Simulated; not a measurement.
Np72+, configuration [Ar] 3d3.

Method: scalar-relativistic Kohn-Sham, SCAN, spin-polarised, spherical densities, finite nucleus; open shells are filled with parallel spins first (spin-orbit coupling, left out, can overturn this in heavy ions); meta-GGA in the generalised Kohn-Sham scheme; Fermi nuclear charge, rms radius 5.7436 fm; computed with a radial shooting solver on a logarithmic mesh with Libxc functionals.

Energy parts (Ry):
| part | energy |
|---|---|
| total | -45675.0446 |
| kinetic | 55721.2893 |
| electron-nucleus | -105736.5138 |
| Hartree | 4869.6156 |
| exchange-correlation | -529.4357 |

Orbitals (lengths in bohr, moments of r in powers of bohr; r(max) is where P^2 peaks; r(90%) holds 90 % of the orbital's charge):
1s up: occ. 1; eigenvalue (Ry) -9186.133; r(max) 0.007969; <r^4> 1.850e-07; r(90%) 0.0249; <r^2> 0.0002539
1s down: occ. 1; eigenvalue (Ry) -9186.074; r(max) 0.007969; <r^4> 1.849e-07; r(90%) 0.0249; <r^2> 0.0002539
2s up: occ. 1; eigenvalue (Ry) -2065.956; r(max) 0.04737; <r^4> 0.00002446; r(90%) 0.0875; <r^2> 0.003741
2s down: occ. 1; eigenvalue (Ry) -2063.964; r(max) 0.04735; <r^4> 0.00002438; r(90%) 0.0875; <r^2> 0.003735
2p up: occ. 3; eigenvalue (Ry) -1783.515; r(max) 0.04056; <r^4> 0.00002223; r(90%) 0.0854; <r^2> 0.003348
2p down: occ. 3; eigenvalue (Ry) -1781.801; r(max) 0.04053; <r^4> 0.00002214; r(90%) 0.0853; <r^2> 0.003341
3s up: occ. 1; eigenvalue (Ry) -793.3108; r(max) 0.1308; <r^4> 0.0007211; r(90%) 0.203; <r^2> 0.02208
3s down: occ. 1; eigenvalue (Ry) -790.8714; r(max) 0.1309; <r^4> 0.0007255; r(90%) 0.203; <r^2> 0.02215
3p up: occ. 3; eigenvalue (Ry) -712.4717; r(max) 0.1325; <r^4> 0.0008121; r(90%) 0.210; <r^2> 0.02307
3p down: occ. 3; eigenvalue (Ry) -710.0938; r(max) 0.1326; <r^4> 0.0008177; r(90%) 0.210; <r^2> 0.02315
3d up: occ. 3; eigenvalue (Ry) -653.2366; r(max) 0.1067; <r^4> 0.0005679; r(90%) 0.193; <r^2> 0.01848

The highest occupied level is 3d up at -8887.7 eV. The density falls to 0.001 e/bohr^3 at r = 0.47 bohr. Spin moment in Bohr magnetons: 3. Summed over all electrons, <r^2> = 0.2664 bohr^2, which gives a Langevin (diamagnetic) susceptibility term of -0.211 x 10^-6 cm^3/mol.

Empty levels of this run are not shown, since the potential may be unsettled where no density lies.

Time and hardware: the calculation behind this needed 0.13 s of wall time on one thread (processor not recorded).
